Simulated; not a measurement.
Consider the redistribution: `[GeH3][SiH2][GeH3]` + `C#[C][Al]([CH3])[F]` → `C#C[SiH2][GeH3]` + `[CH3][Al]([F])[GeH3]`.

Isolated molecules relaxed with PBE0-D4/def2-TZVP; ΔE leaves out vibrations. CCSD(T)/CBS is the MP2 limit (def2-TZVPP, def2-QZVPP) plus CCSD(T) − MP2 in def2-TZVPP, frozen cores. DFT in def2-TZVPP. B3LYP here is the variant with VWN-RPA as its local correlation; programs differ in this. For Ge outer-core shells are correlated without core-valence functions, which leaves a few kJ/mol of doubt a bond. Scalar relativity is left out up to krypton.

```json
{"level": "ωB97X-V", "ΔE (eV)": "0.24"}
{"level": "revPBE", "ΔE (eV)": "0.20"}
{"level": "PBE0", "ΔE (eV)": "0.22"}
{"level": "B3LYP", "ΔE (eV)": "0.21"}
{"level": "RPA@PBE/def2-TZVPP", "ΔE (eV)": "0.27"}
{"level": "HF/def2-SVP", "ΔE (eV)": "0.29"}
{"level": "CCSD/def2-TZVPP", "ΔE (eV)": "0.26"}
{"level": "MP2/def2-QZVPP", "ΔE (eV)": "0.25"}
```

(1) What does CCSD(T)/CBS give? (Estimate.)

Largest T1 diagnostic among the species: 0.013.

Answers

(1) The calculation gave: +0.25 eV. The listed levels differ from it by -0.01, -0.05, -0.03, -0.04, 0.02, 0.04, 0.01, 0.00 eV.

From BLYP to BHLYP (50 % exact exchange), in def2-TZVPP and without D4, ΔE moves by +0.04 eV. Leaving LDA and LC-ωPBE aside and taking each functional with its dispersion term where it has one, the values, not all of them listed here, spread over 0.09 eV, from PBE-D4 to B97M-V.

CCSD(T)/CBS has its own doubt, a few kJ/mol and more with outer-core shells, so smaller differences from it don't rank the levels.

Wall-clock times of runs on species here (9 to 11 atoms): LC-wPBE/def2-TZVPP single point (2 runs), 2 to 2.4 s each on 4 threads; CCSD(T)/def2-SVP single point (4 runs), 3.9 to 6.5 s each on 2 to 4 threads; MP2/def2-QZVPP single point (4 runs), 14 to 34 s each on 2 to 4 threads; PBE0-D4/def2-TZVP vibrational analysis (4 runs), 93 s to 2.6 min each on 2 to 4 threads. They ran on various Arm Neoverse and Intel Xeon processors (where recorded). Some hosts were shared, and the program was a development build.
